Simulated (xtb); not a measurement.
xtb input (GFN1-xTB):

```bash
xtb mol.xyz --gfn 1 --opt tight --chrg 1 --uhf 2
```
mol.xyz:
```
2

Hf    -0.00000000    -0.00000000    -0.20317062
F      0.00000000     0.00000000     1.62536498
```

End of the output:

```
         :::::::::::::::::::::::::::::::::::::::::::::::::::::
         ::                     SUMMARY                     ::
         :::::::::::::::::::::::::::::::::::::::::::::::::::::
         :: total energy              -5.667299886069 Eh    ::
         :: gradient norm              0.000150771449 Eh/a0 ::
         :: HOMO-LUMO gap              0.000000000000 eV    ::
         ::.................................................::
         :: SCC energy                -5.677684594505 Eh    ::
         :: -> electrostatic           0.224096354110 Eh    ::
         :: repulsion energy           0.010556988183 Eh    ::
         :: dispersion energy         -0.000172279748 Eh    ::
         :: halogen bond corr.         0.000000000000 Eh    ::
         :: add. restraining           0.000000000000 Eh    ::
         :: total charge               0.999999999923 e     ::
         :::::::::::::::::::::::::::::::::::::::::::::::::::::

           -------------------------------------------------
          |                Property Printout                |
           -------------------------------------------------

    * Orbital Energies and Occupations

         #    Occupation            Energy/Eh            Energy/eV
      -------------------------------------------------------------
         1        2.0000           -1.0468327             -28.4858
         2        2.0000           -0.7529203             -20.4880
         3        2.0000           -0.7465319             -20.3142
         4        2.0000           -0.7465319             -20.3142
         5        1.0000           -0.6032333             -16.4148
         6        0.4998           -0.5563938             -15.1402 (HOMO)
         7        0.4998           -0.5563938             -15.1402 (LUMO)
         8        0.0002           -0.5480926             -14.9144
         9        0.0002           -0.5480926             -14.9144
        10                         -0.5135538             -13.9745
        11                         -0.4724776             -12.8568
        12                         -0.4724776             -12.8568
        13                         -0.2333503              -6.3498
      -------------------------------------------------------------
                  HL-Gap            0.0000000 Eh            0.0000 eV
             Fermi-level           -0.6156385 Eh          -16.7524 eV

  Mulliken/CM5 charges         n(s)   n(p)   n(d)
     1Hf    1.30595  1.48743   0.943  0.410  1.341
     2F    -0.30595 -0.48743   1.765  5.540  0.000

Wiberg/Mayer (AO) data.
largest (>0.10) Wiberg bond orders for each atom

 ---------------------------------------------------------------------------
     #   Z sym  total        # sym  WBO       # sym  WBO       # sym  WBO
 ---------------------------------------------------------------------------
     1  72 Hf   1.247 --     2 F    1.247
     2   9 F    1.247 --     1 Hf   1.247
 ---------------------------------------------------------------------------

Topologies differ in total number of bonds
Writing topology from bond orders to xtbtopo.mol

 dipole moment from electron density (au)
     X       Y       Z
   0.0000   0.0000  -1.9887  total (Debye):    5.055

           -------------------------------------------------
          |                Geometry Summary                 |
           -------------------------------------------------

      molecular mass/u    :      197.4833819
   center of mass at/Å    :        0.0000000      -0.0000000      -0.0204619
  moments of inertia/u·Å² :        0.2447277E-61   0.5635856E+02   0.5635856E+02
rotational constants/cm⁻¹ :        0.6888323E+63   0.2991140E+00   0.2991140E+00

 * 1 selected distances

     #   Z          #   Z                                           value/Å
     0   0          0   0                                         0.0000000 (max)

 * 0 distinct bonds (by element types)

   Z      Z             #   av. dist./Å        max./Å        min./Å
Note: The following floating-point exceptions are signalling: IEEE_DENORMAL
normal termination of xtb

optimized geometry written to: xtbopt.xyz

           -------------------------------------------------
          | TOTAL ENERGY               -5.667299886069 Eh   |
          | GRADIENT NORM               0.000150771449 Eh/α |
          | HOMO-LUMO GAP               0.000000000000 eV   |
           -------------------------------------------------

------------------------------------------------------------------------
------------------------------------------------------------------------
 total:
 SCF:
 ANC optimizer:
```
